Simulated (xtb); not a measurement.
HCl$_{3}$HfO (SMILES [OH][Hf]([Cl])([Cl])[Cl]), singlet, from a rough starting geometry (GFN-xTB shapes and energies of metal compounds can be far from the true ones).

Input for xtb:
```
$ xtb mol.xyz --gfn 2 --opt vtight --json

# file mol.xyz
6

Hf     0.35343101     0.05144806    -0.01439657
Cl     2.32468829     0.94184090    -0.71418648
Cl     0.80619353    -0.72085246     2.01203027
Cl    -0.04237560    -1.80203611    -1.29320796
O     -1.21099657     0.93812607    -0.05243088
H     -2.11152786     0.65008678     0.13012679
```

Estimate the HOMO-LUMO gap that GFN2-xTB in xtb returns for this input.

3.25 eV

What total energy at the end of the optimisation does GFN2-xTB give?

-19.898878 Ha

Predict the dipole moment from GFN2-xTB.

2.75 D
